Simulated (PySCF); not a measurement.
PBE0-D3(BJ)/def2-SVP geometry optimisation, gas phase with PySCF 2.14 and geomeTRIC: [Cu(CN)4]-, charge -1, multiplicity 1. Start (model start, shaken):

```
9

Cu    0.0000    0.0045   -0.0041
C     1.8066   -0.0068   -0.0149
N     2.9859    0.0201   -0.0074
C    -1.8293    0.0073    0.0053
N    -2.9834   -0.0140   -0.0004
C     0.0104    1.7998   -0.0069
N    -0.0285    2.9657   -0.0276
C    -0.0035   -1.8390    0.0041
N     0.0024   -2.9878   -0.0377
```

```csv
step,E − E(start) / kcal mol⁻¹,largest force / Eh bohr⁻¹
0,0.00,0.06339
1,-3.30,0.00643
2,-3.46,0.00194
3,-3.48,0.00103
4,-3.49,0.00065
5,-3.49,0.00032
```

The optimisation met its thresholds. End point:

```
9

Cu   -0.0042   -0.0059   -0.0079
C     1.8681   -0.0016   -0.0122
N     3.0301    0.0038   -0.0124
C    -1.8757   -0.0103   -0.0014
N    -3.0377   -0.0149    0.0015
C    -0.0106    1.8666   -0.0109
N    -0.0178    3.0286   -0.0160
C     0.0017   -1.8772   -0.0106
N     0.0067   -3.0392   -0.0197
```

Metal–donor distances, start → end: C2 1.807 → 1.872 Å, C4 1.829 → 1.872 Å, C6 1.795 → 1.873 Å, C8 1.844 → 1.871 Å.

No frequencies were computed, so the end point may be a saddle point.

The job took 52 s on one thread of Arm Neoverse V2 (shared host), with 143 basis functions and a peak of 0.53 GiB, launched as `OMP_NUM_THREADS=1 python lf_run.py task.json out`.
